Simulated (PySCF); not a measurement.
Compound: B(AsMe3)H3, C3H12AsB.
Bonds: B1–As2, As2–C3, As2–C4, As2–C5. Hydrogens: H15, H16, H17 on B1; H6, H7, H8 on C3; H9, H10, H11 on C4; H12, H13, H14 on C5.

Method: PBE0-D3(BJ)/def2-SVP geometry optimisation, gas phase in PySCF.

Problem. List the bond lengths and angles at this level.

Solution. 
```json
{"bond": "B1–As2", "length (Å)": "2.019"}
{"bond": "B1–H15, B1–H16, B1–H17", "length (Å)": "1.224"}
{"bond": "As2–C3, As2–C4, As2–C5", "length (Å)": "1.934"}
{"bond": "C3–H6 and 8 like bonds", "length (Å)": "1.099"}
```

Bonds in one row agree within 0.01 Å and their mean is given. A selection of angles:
```json
{"angle": "As2–B1–H15", "degrees": "104.1"}
{"angle": "H15–B1–H16", "degrees": "114.1"}
{"angle": "B1–As2–C3", "degrees": "115.1"}
{"angle": "C3–As2–C4", "degrees": "103.0"}
{"angle": "As2–C3–H6", "degrees": "111.5"}
{"angle": "As2–C3–H7", "degrees": "108.7"}
{"angle": "H6–C3–H7", "degrees": "109.7"}
{"angle": "H7–C3–H8", "degrees": "108.4"}
```

B1 (boron bonded to As and 3 H) is distorted tetrahedral (angles from 104.1° to 114.3°). All 3 As–C bonds measure 1.934 to 1.935 Å. As2 (arsenic bonded to B and 3 C) is distorted tetrahedral (angles from 103.0° to 115.5°).

Point group: near C3v, missed by 0.10 Å at most; the miss may be what the optimiser left on a soft mode (C3 holds within 0.08 Å). No frequency check.

Time and hardware: the PBE0-D3(BJ)/def2-SVP geometry optimisation behind this (17 atoms in its input) took 72 s (wall time) on one thread of Arm Neoverse V1, with a peak memory of 0.58 GiB. The host was shared with other jobs, which can slow a run.
